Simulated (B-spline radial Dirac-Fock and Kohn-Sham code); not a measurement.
# X-ray emission lines of No¹⁸⁺

System: the No¹⁸⁺ ion in the configuration [Xe] 4f14 5d10 5f4 6s2.

The computed values come from a B-spline atomic structure program: Dirac-Fock ΔSCF + Breit + QED. A line energy is the difference of two single-hole energies; the list is a selection of electric-dipole transitions between resolved j subshells. Correlation and solid-state effects are left out.

| line | energy (keV) | wavelength (Å) |
| --- | --- | --- |
| K-O3 | 148.931 | 0.083249 |
| K-O2 | 148.816 | 0.083314 |
| Kβ2' (K-N3) | 147.732 | 0.083925 |
| Kβ2'' (K-N2) | 147.309 | 0.084166 |
| Kβ1 (K-M3) | 143.486 | 0.086408 |
| Kβ3 (K-M2) | 141.959 | 0.087338 |
| Kα1 (K-L3) | 127.349 | 0.097358 |
| Kα2 (K-L2) | 120.944 | 0.10251 |
| Lγ4 (L1-O3) | 28.963 | 0.42807 |
| L1-O2 | 28.848 | 0.42978 |
| L2-P1 | 28.277 | 0.43847 |
| Lγ6 (L2-O4) | 28.126 | 0.44082 |
| L2-O1 | 27.782 | 0.44628 |
| Lγ3 (L1-N3) | 27.764 | 0.44656 |
| Lγ2 (L1-N2) | 27.341 | 0.45348 |
| Lγ1 (L2-N4) | 27.113 | 0.45729 |
| Lγ5 (L2-N1) | 26.157 | 0.47400 |
| Lβ3 (L1-M3) | 23.518 | 0.52718 |
| Lβ1 (L2-M4) | 23.224 | 0.53386 |
| Lβ4 (L1-M2) | 21.991 | 0.56379 |
| L3-P1 | 21.872 | 0.56687 |
| Lβ5 (L3-O5) | 21.739 | 0.57034 |
| L3-O4 | 21.721 | 0.57082 |
| Lβ7 (L3-O1) | 21.377 | 0.57999 |
| Lβ2 (L3-N5) | 20.782 | 0.59659 |
| Lβ15 (L3-N4) | 20.708 | 0.59873 |
| Lη (L2-M1) | 20.570 | 0.60275 |
| Lβ6 (L3-N1) | 19.752 | 0.62771 |
| Lα1 (L3-M5) | 17.104 | 0.72487 |
| Lα2 (L3-M4) | 16.819 | 0.73717 |
